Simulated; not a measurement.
`[F][In]([F])[O]CC(F)(F)F` + HCl → `[F][In]([F])[Cl]` + `OCC(F)(F)F` at 298.15 K and 1 bar (ligand exchange at the In–O bond).

Isolated molecules relaxed with PBE0-D4/def2-TZVP; ΔE leaves out vibrations. CCSD(T)/CBS is the MP2 limit (def2-TZVPP, def2-QZVPP) plus CCSD(T) − MP2 in def2-TZVPP, frozen cores. This one scheme is used for every species. def2 core potentials past Kr. For In outer-core shells are correlated without core-valence functions, which leaves a few kJ/mol of doubt a bond. One conformer a species, not always the lowest. Close contacts that the SMILES don't draw, and that count in the energies: F···In 2.52 Å in `[F][In]([F])[O]CC(F)(F)F`.

```tsv
species	CCSD(T)/CBS energy (Eh)	H − E (kJ/mol)	S (J/(mol·K))
`[F][In]([F])[O]CC(F)(F)F`	-841.32974	162.5	441.7
HCl	-460.38127	26.6	186.8
`[F][In]([F])[Cl]`	-849.27843	28.9	328.9
`OCC(F)(F)F`	-452.45922	169.9	320.2
```

H − E and S are ideal-gas, rigid-rotor, harmonic terms from PBE0-D4/def2-TZVP, for one conformer and one mirror image of each species. 1 Eh = 2625.50 kJ/mol, R = 8.31446 J/(mol·K).

Q: By hand: ΔE, ΔH, ΔS and ΔG.

A: ΔE = (-849.27843) + (-452.45922) − (-841.32974) − (-460.38127) = -0.02664 Eh = -69.9 kJ/mol. Δ(H − E) = 28.9 + 169.9 − 162.5 − 26.6 = 9.7, so ΔH = -60.2 kJ/mol. ΔS = 328.9 + 320.2 − 441.7 − 186.8 = 20.6 J/(mol·K). ΔG = -60.2 − 298.15 × (20.6)/1000 = -66.3 kJ/mol.

Q: By hand: the equilibrium constant, and the temperature at which ΔG would vanish if ΔH and ΔS stayed fixed.

A: log₁₀ K = −ΔG/(RT ln 10) = 11.6. ΔH and −TΔS have one sign here, so there is no such temperature.

ΔH outweighs TΔS. A doubt of 5 kJ/mol in ΔE shifts log₁₀ K by 0.9 here. Other conformers and mirror images would add mixing entropy, several J/(mol·K) or more a flexible species. Modes under 60 cm⁻¹, often nearly free rotors, make the harmonic entropy too high. These are equilibria of isolated gas molecules and say nothing of rates. Largest T1 diagnostic: 0.016 (customary marks: 0.02 for closed shells, 0.045 for open ones).

Wall-clock times of runs on species here (2 to 11 atoms): CCSD(T)/def2-QZVPP single point, 0.95 s on 2 threads; MP2/def2-QZVPP single point (3 runs), 5.5 to 6.5 s each on 2 to 4 threads, plus one NVIDIA H100 GPU for one of the runs; PBE0-D4/def2-TZVP relaxation (4 runs), 0.65 to 37 s each on 2 to 4 threads, plus one NVIDIA H100 GPU for one of the runs; PBE0-D4/def2-TZVP vibrational analysis (4 runs), 1.5 s to 2 min each on 2 to 4 threads, plus one NVIDIA H100 GPU for one of the runs. They ran on AMD EPYC 7R13 or AMD EPYC 9R45 (where recorded). Some hosts and some GPUs were shared with other jobs. The program was a development build.
